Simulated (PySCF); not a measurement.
In(H)(Me)2(OH2) (C2H9InO), SMILES O.[CH3][InH][CH3] (of its parts, which are bonded in the computed structure), neutral, multiplicity 1.

The structure is a stationary point at B3LYP-D3(BJ)/def2-SVP. The structure was generated by enumeration; whether it is a known compound was not checked. The def2 effective core potentials stand for the cores of In; spin–orbit coupling is left out.

Calculation: TDA-LC-ωPBE/def2-SVPD run with PySCF.

Vertical excitations. 

Problem. Estimate the UV-visible absorptions. (The exact figures need the calculation; the answer reports its results.)

Solution. 
```
state  energy (eV)  λ (nm)      f                                                                 main pairs
-----  -----------  ------  -----  -------------------------------------------------------------------------
S1            6.11     203  0.005                                           HOMO→LUMO+1 53 %, HOMO→LUMO 29 %
S2            6.23     199  0.021                                       HOMO−1→LUMO+1 51 %, HOMO−1→LUMO 33 %
S3            6.76     183  0.127                                           HOMO→LUMO 51 %, HOMO→LUMO+1 29 %
S4            7.20     172  0.008                      HOMO−1→LUMO 48 %, HOMO−1→LUMO+1 28 %, HOMO→LUMO+2 9 %
S5            7.73     160  0.196                   HOMO→LUMO+2 37 %, HOMO−1→LUMO+2 26 %, HOMO−1→LUMO+3 12 %
S6            7.87     157  0.142                                       HOMO−1→LUMO+2 46 %, HOMO→LUMO+2 16 %
S7            8.00     155  0.271                   HOMO−1→LUMO+3 59 %, HOMO→LUMO+2 11 %, HOMO−1→LUMO+5 11 %
S8            8.22     151  0.188                                                           HOMO→LUMO+3 66 %
S9            8.29     150  0.262                          HOMO→LUMO+4 40 %, HOMO→LUMO+5 19 %, HOMO→LUMO 7 %
S10           8.56     145  0.074       HOMO→LUMO+5 36 %, HOMO→LUMO+4 18 %, HOMO−2→LUMO 9 %, HOMO→LUMO+6 9 %
T1            5.73     216      0                                       HOMO−1→LUMO+1 51 %, HOMO−1→LUMO 19 %
T2            5.78     214      0                                           HOMO→LUMO+1 57 %, HOMO→LUMO 13 %
T3            6.22     199      0                         HOMO→LUMO 43 %, HOMO→LUMO+5 11 %, HOMO→LUMO+3 11 %
T4            6.47     192      0  HOMO−1→LUMO 23 %, HOMO−1→LUMO+3 19 %, HOMO−1→LUMO+5 12 %, HOMO→LUMO+2 9 %
```
Triplets are in the Tamm–Dancoff approximation.
